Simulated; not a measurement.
**A saddle search, step by step**

C2H10F2Si, closed shell, PBE0-D4/def2-SVP. Settings; a guess of the unstable mode was typed too, and convergence needs a confirmed negative curvature besides the force tolerance:

```yaml
hamiltonian: {xc: pbe0, dispersion: d4}
saddle:
  f_tol: 0.02
  max_steps: 40
```

Start:

```
15
angstrom
Si -0.6770 0.3134 -0.4872
C 0.4272 -1.4772 -0.7208
H -1.8144 -0.4949 -0.7202
H -0.7302 1.0590 -1.7789
C -1.1084 1.1498 1.0295
H 1.6057 0.5618 0.3708
F 1.3469 1.2327 -0.4744
H 0.9259 -0.8722 0.3078
F 1.7154 -0.2988 1.1389
H 1.4155 -1.7777 -0.8120
H -0.2704 -2.2973 -0.4798
H 0.2388 -1.1325 -1.7567
H -2.0383 1.5251 1.1415
H -0.1956 1.9137 1.3764
H -0.8000 0.4934 1.9393
```

```json
{"step": "1", "energy less the last (meV)": "1191.8", "largest force component (eV/Å)": "7.838"}
{"step": "2", "energy less the last (meV)": "303.0", "largest force component (eV/Å)": "3.067"}
{"step": "3", "energy less the last (meV)": "74.2", "largest force component (eV/Å)": "1.051"}
{"step": "4", "energy less the last (meV)": "38.9", "largest force component (eV/Å)": "0.829"}
{"step": "5", "energy less the last (meV)": "10.8", "largest force component (eV/Å)": "0.349"}
{"step": "6", "energy less the last (meV)": "7.4", "largest force component (eV/Å)": "0.269"}
{"step": "7", "energy less the last (meV)": "2.1", "largest force component (eV/Å)": "0.092"}
{"step": "8", "energy less the last (meV)": "3.5", "largest force component (eV/Å)": "0.201"}
{"step": "9", "energy less the last (meV)": "1.2", "largest force component (eV/Å)": "0.032"}
{"step": "10", "energy less the last (meV)": "1.0", "largest force component (eV/Å)": "0.028"}
{"step": "11", "energy less the last (meV)": "0.8", "largest force component (eV/Å)": "0.012"}
{"step": "12", "energy less the last (meV)": "0.7", "largest force component (eV/Å)": "0.026"}
{"step": "13", "energy less the last (meV)": "0.5", "largest force component (eV/Å)": "0.014"}
{"step": "14", "energy less the last (meV)": "0.4", "largest force component (eV/Å)": "0.012"}
{"step": "15", "energy less the last (meV)": "0.3", "largest force component (eV/Å)": "0.012"}
{"step": "16", "energy less the last (meV)": "0.2", "largest force component (eV/Å)": "0.018"}
{"step": "17", "energy less the last (meV)": "0.1", "largest force component (eV/Å)": "0.007"}
{"step": "18", "energy less the last (meV)": "0.0", "largest force component (eV/Å)": "0.012"}
{"step": "19", "energy less the last (meV)": "0.0", "largest force component (eV/Å)": "0.001"}
```

Step 4, positions (Å) and forces (eV/Å):

```
atom       x       y       z      Fx      Fy      Fz
 Si1  -0.690   0.328  -0.525   0.512  -0.036  -0.139
  C2   0.421  -1.444  -0.748   0.087  -0.144   0.056
  H3  -1.880  -0.568  -0.668  -0.211  -0.031  -0.011
  H4  -0.678   1.117  -1.788  -0.076  -0.030   0.054
  C5  -0.939   1.161   1.113  -0.829  -0.194  -0.030
  H6   1.632   0.598   0.412  -0.099  -0.236  -0.041
  F7   1.276   1.134  -0.451  -0.046   0.367  -0.380
  H8   0.852  -0.866   0.318   0.159   0.254  -0.062
  F9   1.640  -0.308   1.169   0.037  -0.280   0.414
 H10   1.478  -1.780  -0.825  -0.210   0.159   0.035
 H11  -0.228  -2.284  -0.484  -0.011  -0.084  -0.081
 H12   0.216  -1.135  -1.789   0.014  -0.052  -0.041
 H13  -1.996   1.509   1.142   0.359  -0.057   0.050
 H14  -0.262   1.989   1.268   0.316   0.504   0.051
 H15  -0.800   0.447   1.930  -0.002  -0.141   0.126
```

Last step (19):

Si1  (-0.665, 0.330, -0.523)
C2  (0.426, -1.449, -0.768)
H3  (-1.885, -0.550, -0.656)
H4  (-0.683, 1.113, -1.786)
C5  (-0.944, 1.190, 1.113)
H6  (1.604, 0.528, 0.437)
F7  (1.284, 1.103, -0.439)
H8  (0.838, -0.877, 0.314)
F9  (1.594, -0.362, 1.215)
H10  (1.491, -1.734, -0.842)
H11  (-0.195, -2.317, -0.526)
H12  (0.217, -1.140, -1.808)
H13  (-2.012, 1.448, 1.188)
H14  (-0.334, 2.097, 1.207)
H15  (-0.695, 0.519, 1.948)
(Å)

Time: 4.6 min of wall clock on 8 CPU threads of an Intel Xeon; the host was shared. Peak host memory: 0.65 GiB.
